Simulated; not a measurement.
Species: [Hf(NH2)2(N(CH3)2)2] (charge 0, multiplicity 1).

**Question.** Give a relaxed geometry from the program with PBE-D3(BJ)/def2-SVP.

**Answer.** One answer among several that fit: the end point of this relaxation, one of several conformers.
Z-matrix (Å, degrees):
```
Hf
N 1 2.0556
C 2 1.4466 1 132.77
H 3 1.1082 2 110.30 1 0.32
H 3 1.1186 4 107.81 2 122.65
H 3 1.1186 4 107.79 5 114.66
C 2 1.4515 3 113.63 4 179.99
H 7 1.1157 2 110.97 3 -179.74
H 7 1.1186 8 106.73 2 123.12
H 7 1.1189 8 106.53 9 114.09
N 1 2.0625 2 109.11 3 1.02
H 11 1.0263 1 125.94 2 -96.88
H 11 1.0267 12 107.76 1 170.42
N 1 2.0673 2 109.69 3 118.49
C 14 1.4459 1 130.74 2 -1.36
H 15 1.1098 14 110.78 1 -3.37
H 15 1.1189 16 107.29 14 122.72
H 15 1.1195 16 107.45 17 114.19
C 14 1.4494 15 113.34 16 -179.63
H 19 1.1153 14 110.97 15 -179.04
H 19 1.1190 20 106.43 14 -122.65
H 19 1.1192 20 106.76 21 -114.03
N 1 2.0689 2 108.78 3 -118.15
H 23 1.0268 1 125.15 2 14.53
H 23 1.0269 24 107.21 1 176.98
```
